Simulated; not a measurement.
The numbers below are computed, except where a source is named.
Fractional charge and spin in the 7s shell of californium: the spin-up occupation runs from 0 to 1 and the spin-down occupation from 0 to 1; the fullest corner is Cf, [Rn] 5f(up 5, down 5) 7s(up 1, down 1). Level of theory: scalar-relativistic Kohn-Sham, PBEsol, spin-polarised, spherical densities, point nucleus (a radial shooting solver on a logarithmic mesh with Libxc functionals). Energy (eV) minus the two flat planes that join the four corners (they meet along the diagonal where the two added fractions sum to one electron); zero is where a piecewise linear energy would lie.

| down \ up | 0 | 0.25 | 0.5 | 0.75 | 1 |
|---|---|---|---|---|---|
| 0 | 0.000 | -0.519 | -0.689 | -0.515 | 0.000 |
| 0.25 | -0.519 | -0.628 | -0.399 | 0.164 | -0.458 |
| 0.5 | -0.689 | -0.399 | 0.220 | -0.354 | -0.607 |
| 0.75 | -0.515 | 0.164 | -0.354 | -0.559 | -0.452 |
| 1 | 0.000 | -0.458 | -0.607 | -0.452 | 0.000 |

Corners above the fullest one (they belong to Cf+ and the next ion): (up 1, down 0) 6.396 eV, (up 0, down 1) 6.396 eV, (up 0, down 0) 18.858 eV. With half an added electron in each spin the energy lies 0.220 eV from the planes, and with half an added electron in spin up alone -0.689 eV. The planes are only a guide here: the flat-plane condition holds for ground states with one frontier orbital, while other shells are open and held unpolarised.

Cost: 15 timed runs behind this needed 0.52 to 0.56 s of wall time each (median 0.54 s), on one thread (processor not recorded).
